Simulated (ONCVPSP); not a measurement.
## Pseudopotential generation for No (Z = 102): ONCV, PBE, scalar-relativistic.

```
Element                 : No
Generator               : ONCVPSP 4.0.1
Type                    : optimised norm-conserving Vanderbilt (ONCV)
Functional              : PBE
Relativity              : scalar-relativistic
Frozen core             : [Rn]
Valence charge          : 16
Reference configuration : 5f14 7s2
Partial waves           : 7s: rc 3.35 bohr, ncon 3, nbas 7, qcut 2.5 1/bohr, 2 projectors, debl 3.2 Ha; p scattering state at 0.1 Ha: rc 3.05 bohr, ncon 4, nbas 8, qcut 2.9 1/bohr, 1 projector; d scattering state at 0.28 Ha: rc 3.45 bohr, ncon 3, nbas 8, qcut 3 1/bohr, 2 projectors, debl 1.8 Ha; 5f: rc 1.40 bohr, ncon 4, nbas 9, qcut 10.5 1/bohr, 2 projectors, debl 3.3 Ha
Local potential         : polynomial inside 1.25 bohr (lpopt 5, dvloc0 6 Ha)
Core correction         : Teter function, fcfact 3.25, rcfact 1.2
```

In the d channel the program set the typed energies aside and used -0.009, 1.791 Ha.

(1) Estimate the cutoffs (Ha) at which the residual kinetic energy of the hardest occupied pseudo-wave falls to 1 and 0.1 mHa per electron.

(2) Does the potential have ghost states?

(3) Which valence shell sets the plane-wave cutoff?

(4) Tests: 5f14 7s1; 5f14 7s0; 5f13 7s0; 5f14 7s1.5. Which has the largest error in its energy relative to the reference configuration, and how large is it?

Results:

(1) 52 Ha and 115 Ha.

(2) Ghosts flagged at negative energy: s at -34.1 eV, p at -60.8 eV; GHOST(+) flagged for s at 87.9 eV, d at 131.3 eV. A true bound ghost makes a file unfit for plane-wave use.

(3) 5f: 52 Ha for 1 mHa per electron, against 2 Ha for 7s.

(4) 5f13 7s0, with -574 meV (all-electron minus pseudo) on +48.54 eV.

The ONCVPSP run behind this took 6.5 s of wall time on one thread (processor not recorded).
